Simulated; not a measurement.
`F[SiH2][AlH][Cl]` + `C[SiH]1CO1` → `[Cl][AlH][SiH]1CO1` + `C[SiH2]F`  (redistribution)

Isolated molecules relaxed with PBE0-D4/def2-TZVP; ΔE leaves out vibrations. CBS: MP2 limit from def2 TZ/QZ plus the TZ coupled-cluster correction, frozen cores. Functionals use def2-TZVPP. B3LYP here is the variant with VWN-RPA as its local correlation; programs differ in this. Each species was taken in one conformer, which may not be the lowest.

| level | ΔE (eV) |
| --- | --- |
| B3LYP | -0.15 |
| LC-ωPBE | -0.13 |

What does CCSD(T)/CBS give? (Estimate.)

The program gave: -0.17 eV. The listed levels differ from it by 0.02, 0.04 eV.

Largest T1 diagnostic among the species: 0.015.

Leaving LDA and LC-ωPBE aside and taking each functional with its dispersion term where it has one, the values, not all of them listed here, spread over 0.06 eV, from r2SCAN-D4 to ωB97X-V. In def2-TZVPP, CCSD(T) changes the Hartree–Fock value by −0.09 eV (the triples alone add −0.02 eV) and MP2 changes it by −0.10 eV. From BLYP to BHLYP (50 % exact exchange), in def2-TZVPP and without D4, ΔE moves by +0.04 eV.

CCSD(T)/CBS has its own doubt, a few kJ/mol and more with outer-core shells, so smaller differences from it don't rank the levels.

Wall times of runs on species here (7 to 10 atoms): PBE0-D4/def2-TZVPP single point (4 runs), 1.7 to 3.2 s each; PBE0-D4/def2-TZVP vibrational analysis (4 runs), 51 s to 2.6 min each. They ran on 2 to 4 threads of various AMD EPYC, Arm Neoverse and Intel Xeon processors (where recorded). Some hosts were shared, so the times are rough. The program was a development build.
